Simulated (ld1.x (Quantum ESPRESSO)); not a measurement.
Ca: PAW pseudisation with revPBE, fully relativistic reference atom.

Input for ld1.x (Quantum ESPRESSO) 7.5:

```
&input
   title='Ca', zed=20., rel=2, dft='REVPBE', iswitch=3,
   config='[Ar] 3d0 4s1 4p0', rel_dist='average',
   nld=5, rlderiv=3.60, eminld=-3.0, emaxld=5.0, deld=0.02
 /
 &inputp
   pseudotype=3, lpaw=.true., tm=.true., lloc=-1, rcloc=2.65,
   nlcc=.true., new_core_ps=.true.,
   which_augfun='PSQ', rmatch_augfun_nc=.true.,
   file_pseudopw='Ca.UPF', file_wfcaegen='ae.wfc', file_wfcncgen='nc.wfc', file_beta='beta', file_chi='chi', file_wfcusgen='us.wfc'
 /
6
4S  1  0   1.00   0.00  2.85  3.00  0.0
4S  1  0   0.00   0.90  2.85  3.00  0.0
4P  2  1   0.00   0.00  2.65  3.30  0.0
4P  2  1   0.00   1.30  2.65  3.30  0.0
3D  3  2   0.00   0.00  2.20  2.85  0.0
3D  3  2   0.00   0.50  2.20  2.85  0.0
 &test
   configts(1)='3d0 4s1 4p0'
 /
```

Command:

```bash
ld1.x < Ca.in > Ca.out
```

Output (shortened: banner, matrices, multipoles, cross overlaps and the repeated all-electron block are left out):

```
[... start of the log left out ...]
     Wfc 4S LC norm =  0.99997835 SC norm =  0.00002013 missing  0.00000152
     Speed at rcutus      0.403 a.u.,  v/c =  0.002941,  (v/c)^2 =  0.00000865

     Wfc 4P LC norm =  0.99998504 SC norm =  0.00001480 missing  0.00000016
     Speed at rcutus      0.386 a.u.,  v/c =  0.002819,  (v/c)^2 =  0.00000795

     Wfc 4P LC norm =  0.99998513 SC norm =  0.00001212 missing  0.00000275
     Speed at rcutus      0.385 a.u.,  v/c =  0.002811,  (v/c)^2 =  0.00000790

     Wfc 3D LC norm =  0.99993640 SC norm =  0.00006358 missing  0.00000002
     Speed at rcutus      0.316 a.u.,  v/c =  0.002304,  (v/c)^2 =  0.00000531

     Wfc 3D LC norm =  0.99993663 SC norm =  0.00006253 missing  0.00000084
     Speed at rcutus      0.317 a.u.,  v/c =  0.002311,  (v/c)^2 =  0.00000534
      Wfc-us  4S rcutus= 3.017  Estimated cut-off energy=    13.46 Ry
      Wfc-us  4S rcutus= 3.017  Estimated cut-off energy=     7.86 Ry
      Wfc-us  4P rcutus= 3.334  Estimated cut-off energy=     6.50 Ry
      Wfc-us  4P rcutus= 3.334  Estimated cut-off energy=     6.49 Ry
      Wfc-us  4P rcutus= 3.334  Estimated cut-off energy=    10.84 Ry
      Wfc-us  4P rcutus= 3.334  Estimated cut-off energy=    10.78 Ry
      Wfc-us  3D rcutus= 2.870  Estimated cut-off energy=    14.10 Ry
      Wfc-us  3D rcutus= 2.870  Estimated cut-off energy=    14.10 Ry
      Wfc-us  3D rcutus= 2.870  Estimated cut-off energy=    12.09 Ry
      Wfc-us  3D rcutus= 2.870  Estimated cut-off energy=    12.09 Ry

     Required augmentation: PSQ   radius:    3.300000

     Q pseudized with Bessel functions
     Expected ecutrho=     405.1748 due to l1=  0   l2=  0

 %%%%%%%%%%%%%%%%%%%%%%%%%%%%%%%%%%%%%%%%%%%%%%%%%%%%%%%%%%%%%%%%%%%%%%%%%%%%%%
     Error in routine new_paw_hamiltonian (1):
     negative rho
 %%%%%%%%%%%%%%%%%%%%%%%%%%%%%%%%%%%%%%%%%%%%%%%%%%%%%%%%%%%%%%%%%%%%%%%%%%%%%%

     stopping ...
```

The run stopped because the spherical valence density built from the smooth waves and the augmentation charge turned negative at some radius.

The run took about 0.17 s on one core of a shared server CPU.
